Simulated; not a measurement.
Reaction (formal exchange of groups at the Si–Si bond): `B[SiH](C)[SiH3]` + `CC=N` → `N=CC[SiH3]` + `B[SiH2]C`

Computed with an electronic-structure code on PBE0-D4/def2-TZVP structures; ΔE is electronic, products minus reactants. CCSD(T)/CBS adds triple-zeta CCSD(T) − MP2 to the extrapolated MP2 energy (def2 sets, frozen cores). DFT in def2-TZVPP. One conformer a species, not always the lowest.

CCSD(T)/CBS gives +13.6 kJ/mol.

(1) Another level gave +10.4 kJ/mol. Which?
A. r2SCAN/def2-TZVPP
B. PBE/def2-TZVPP
C. PBE-QIDH/def2-TZVPP
D. ωB97M-V/def2-TZVPP

Largest T1 diagnostic among the species: 0.013.

## Answers

(1) D. ωB97M-V 10.4, PBE-QIDH 16.0, PBE 28.0, r2SCAN 20.7 kJ/mol.

In def2-TZVPP, CCSD(T) changes the Hartree–Fock value by +12.0 kJ/mol (the triples alone add +2.0 kJ/mol) and MP2 changes it by +6.6 kJ/mol. From PBE to PBE0 (25 % exact exchange), in def2-TZVPP and without D4, ΔE moves by −4.7 kJ/mol.

CCSD(T)/CBS has its own doubt, a few kJ/mol and more with outer-core shells, so smaller differences from it don't rank the levels.

Wall times of runs on species here (8 to 13 atoms): PBE0-D4/def2-TZVPP single point (4 runs), 1.1 to 3.3 s each; PBE0-D4/def2-TZVP vibrational analysis (4 runs), 29 s to 2.6 min each. They ran on 2 to 4 threads of Arm Neoverse V1 or Arm Neoverse V2 (where recorded). Some hosts were shared with other jobs. The program was a development build.
